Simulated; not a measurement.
All-electron atom: Db2+ in [Rn] 5f14 6d2 7s1 (the NIST ground configuration).

Method: Dirac Kohn-Sham, LDA (Slater exchange, Perdew-Zunger correlation), spin-unpolarised, spherical densities, point nucleus; open shells fill j = l - 1/2 first; computed with a radial shooting solver on a logarithmic mesh with Libxc functionals.

Energy parts (eV):
| part | energy |
|---|---|
| total | -1082273.17 |
| kinetic | 1465407.15 |
| electron-nucleus | -2923687.78 |
| Hartree | 392292.94 |
| exchange-correlation | -16285.48 |

Orbitals (lengths in bohr, moments of r in powers of bohr; <r^-3> diverges for s and p1/2):
| orbital | occ. | eigenvalue (eV) | <r^-3> | <r^2> | small-component weight |
|---|---|---|---|---|---|
| 1s1/2 | 2 | -161714.9 | - | 0.0001744 | 1.76e-01 |
| 2s1/2 | 2 | -31876.96 | - | 0.002512 | 4.27e-02 |
| 2p1/2 | 2 | -30838.38 | - | 0.001672 | 4.29e-02 |
| 2p3/2 | 4 | -23252.99 | 57720 | 0.002826 | 3.38e-02 |
| 3s1/2 | 2 | -8383.973 | - | 0.01645 | 1.49e-02 |
| 3p1/2 | 2 | -7917.895 | - | 0.01457 | 1.49e-02 |
| 3p3/2 | 4 | -6110.416 | 15200 | 0.02057 | 1.22e-02 |
| 3d3/2 | 4 | -5423.755 | 2742 | 0.01517 | 1.21e-02 |
| 3d5/2 | 6 | -5092.052 | 1928 | 0.01672 | 1.15e-02 |
| 4s1/2 | 2 | -2309.846 | - | 0.07452 | 5.68e-03 |
| 4p1/2 | 2 | -2093.430 | - | 0.07317 | 5.57e-03 |
| 4p3/2 | 4 | -1591.863 | 4307 | 0.09819 | 4.53e-03 |
| 4d3/2 | 4 | -1265.009 | 750.8 | 0.09443 | 4.31e-03 |
| 4d5/2 | 6 | -1179.175 | 510.5 | 0.1018 | 4.09e-03 |
| 4f5/2 | 6 | -748.2768 | 135.5 | 0.08967 | 3.74e-03 |
| 4f7/2 | 8 | -723.7578 | 124.2 | 0.09298 | 3.65e-03 |
| 5s1/2 | 2 | -567.2163 | - | 0.2966 | 2.06e-03 |
| 5p1/2 | 2 | -475.5712 | - | 0.3132 | 1.95e-03 |
| 5p3/2 | 4 | -339.1516 | 1162 | 0.4207 | 1.53e-03 |
| 5d3/2 | 4 | -208.8843 | 177.3 | 0.4944 | 1.30e-03 |
| 5d5/2 | 6 | -189.1002 | 117.7 | 0.5365 | 1.21e-03 |
| 5f5/2 | 6 | -42.0561 | 19.36 | 0.9405 | 7.47e-04 |
| 5f7/2 | 8 | -38.7125 | 17.22 | 1.000 | 7.11e-04 |
| 6s1/2 | 2 | -101.0861 | - | 1.376 | 5.27e-04 |
| 6p1/2 | 2 | -72.1607 | - | 1.665 | 4.35e-04 |
| 6p3/2 | 4 | -49.1846 | 180.3 | 2.463 | 2.92e-04 |
| 6d3/2 | 2 | -19.6109 | 13.87 | 5.089 | 1.37e-04 |
| 6d5/2 | 0 | -18.1263 | 8.632 | 5.723 | 1.20e-04 |
| 6f5/2 | 0 | -4.6685 | 0.1450 | 38.48 | 1.34e-05 |
| 6f7/2 | 0 | -4.6439 | 0.1431 | 39.10 | 1.36e-05 |
| 7s1/2 | 1 | -20.8909 | - | 8.448 | 8.44e-05 |
| 7p1/2 | 0 | -15.0312 | - | 11.72 | 6.08e-05 |
| 7p3/2 | 0 | -12.2002 | 24.23 | 16.15 | 4.68e-05 |
| 7d3/2 | 0 | -6.3876 | 2.270 | 35.48 | 2.63e-05 |
| 7d5/2 | 0 | -6.1342 | 1.535 | 38.26 | 2.49e-05 |

The highest occupied level is 6d3/2 at -19.611 eV. For comparison, the ionisation energy in NIST's Atomic Spectra Database is 23 eV (theoretical). In exact Kohn-Sham theory the highest level is minus the ionisation energy, but local and semilocal functionals leave it too shallow, through self-interaction and a potential that decays too fast; potentials with the right tail come closer.

Run on one thread of a shared host, so times are rough (AMD EPYC 7R43 64-Core Processor): 0.24 s of CPU time, 0.24 s wall, 15 iterations on 2626 mesh points.

Beside tabulated values, note that spin-unpolarised runs miss the spin-polarisation part of the exchange energy of open shells.
